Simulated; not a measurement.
Basis sets compared for W(NMe)2F2 (C2H6F2N2W). Charge 0, multiplicity 1. Geometry PBE0-D4/def2-SVP. The program on 4 threads of Arm Neoverse V1 on a shared host; times are rough, and most runs start from earlier orbitals.

```xyz
13

W     0.2970   -1.3182   -0.6809
N    -0.9742   -1.0230    0.4716
C    -1.8104   -0.3412    1.3914
H    -2.8575   -0.3504    1.0427
H    -1.7819   -0.8345    2.3783
H    -1.5055    0.7115    1.5275
N     1.1650    0.1734   -0.9111
C     1.5416    1.5335   -0.7758
H     2.5908    1.6126   -0.4429
H     1.4573    2.0565   -1.7439
H     0.9105    2.0677   -0.0437
F    -0.5257   -1.7450   -2.3231
F     1.4931   -2.5428    0.1100
```

In the def2 sets W takes a core potential; there is no spin–orbit coupling.

Binding counts from free atoms (W quintet, N quartet, C triplet, H doublet, F doublet) in the same basis, without a counterpoise term.

| level | functions | energy (Eh) | HOMO (eV) | LUMO (eV) | binding per atom (eV) | wall time |
| --- | --- | --- | --- | --- | --- | --- |
| PBE-D4/def2-SVP | 146 | -455.6127 | -5.92 | -1.75 | – | 2.3 s |
| PBE-D4/def2-TZVP (with forces) | 262 | -456.0869 | -6.02 | -1.91 | – | 4.4 s |
| BLYP-D4/def2-TZVP | 262 | -456.3872 | -5.91 | -1.85 | 4.40 | 3.5 s |
| PBE0-D4/def2-SVP | 146 | -455.5476 | -7.25 | -1.04 | – | 2.8 s |
| PBE0-D4/def2-TZVP | 262 | -456.0213 | -7.30 | -1.14 | – | 5.5 s |

Task: Estimate the rows for PBE-D4/def2-TZVPD, BLYP-D4/def2-TZVPD, PBE0-D4/def2-TZVPD.

Result: 
| level | functions | energy (Eh) | HOMO (eV) | LUMO (eV) | binding per atom (eV) | wall time |
| --- | --- | --- | --- | --- | --- | --- |
| PBE-D4/def2-TZVPD | 325 | -456.0902 | -6.05 | -1.95 | – | 5.5 s |
| BLYP-D4/def2-TZVPD | 325 | -456.3906 | -5.94 | -1.90 | 4.40 | 6.5 s |
| PBE0-D4/def2-TZVPD | 325 | -456.0244 | -7.32 | -1.17 | – | 8 s |
